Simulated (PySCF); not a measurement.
Structure problem from calculated spectra and properties.

Formula: C7H9N.

* Polarisability: 92.5 au [PBE0/def2-SVPD]
* 13C NMR: chemical shifts (computed TMS as zero) by class: 153.2 (1 C), 145.5 (1 C), 135.4 (1 C), 122.8 (1 C), 117.4 (1 C), 114.3 (1 C), 23.7 (1 C) ppm [GIAO B3LYP/pcSseg-1]
* Rotational structure: rotational constants A, B, C: 3.642, 1.795, 1.213 GHz [PBE0-D3(BJ)/def2-SVP]
* NMR, other nuclei: isotropic shieldings of nuclei other than C and H, by class: 186 (1 N) ppm [GIAO B3LYP/pcSseg-1]
* Valence photoelectron: vertical ionisation energy: 7.64 eV [ΔSCF PBE0/def2-SVPD]
* UV, first state: lowest singlet excitation: 4.77 eV (260 nm, f = 0.039) [TDDFT PBE0/def2-SVPD]
* Triplet: lowest triplet excitation (Tamm–Dancoff): 3.83 eV [TDA PBE0/def2-SVPD]
* Dipole: 1.54 D [PBE0/def2-SVPD]

Gas-phase values; electronic properties from PySCF, density fitting. Levels stand in brackets. Geometry: PBE0-D3(BJ)/def2-SVP; no solvent, vibrations or thermal averaging. NMR values are class means; diastereotopic atoms form classes of their own.

Task: Propose a structure and show how it fits.

Result: Numbering: `[CH3:1][c:2]1[cH:3][cH:4][cH:5][c:6]([NH2:7])[cH:8]1`. Its formula, C7H9N, gives 4 degrees of unsaturation: 1 ring and 3 π bonds in the structure found (Kekulé form). 7 carbons fall into 7 classes; from least to most shielded: aromatic carbon bearing nitrogen [C6] (153.2 ppm), substituted aromatic carbon [C2] (145.5 ppm), aromatic CH carbon [C4] (135.4 ppm), aromatic CH carbon [C3] (122.8 ppm), aromatic CH carbon [C8] (117.4 ppm), aromatic CH carbon [C5] (114.3 ppm), benzylic-type carbon [C1] (23.7 ppm). The other shieldings belong to: 186 ppm, aniline-type nitrogen [N7]. The first electron is taken from the HOMO, whose largest Löwdin shares are 0.25 on the aniline-type nitrogen, 0.19 on an aromatic CH carbon, 0.14 on the aromatic carbon bearing nitrogen and 0.12 on an aromatic CH carbon. By its constants the optimised geometry is an asymmetric top. Structure: m-toluidine (`Cc1cccc(N)c1`). Computed isomers that give other values at the same levels: `CCc1cccnc1` (rotational constant A: 4.661 GHz; this holds for the one conformer computed); `C=C(C)n1cccc1` (rotational constant A: 4.675 GHz; this holds for the one conformer computed); `CC(C)(C)C#CC#N` (rotational constant A: 4.530 GHz; this holds for the one conformer computed). The assignments are read from this structure; whether some other isomer fits the data as well wasn't checked.

Conformer computed: `[CH3:1][c:2]1[cH:3][cH:4][cH:5][c:6]([NH2:7])[cH:8]1`: H–N7–C6–C5 -23°, H–N7–C6–C5 -160°.

Wall time of the runs with 17 atoms in the input: B3LYP/pcSseg-1 NMR shielding, 24 s; PBE0-D3(BJ)/def2-SVP geometry optimisation (4 runs), 55 to 91 s each; TDDFT PBE0/def2-SVPD, 2.3 min. They ran on one thread of Intel Xeon at 2.7 GHz (where recorded). Each time covers all that its run computed. Some hosts were shared with other jobs.
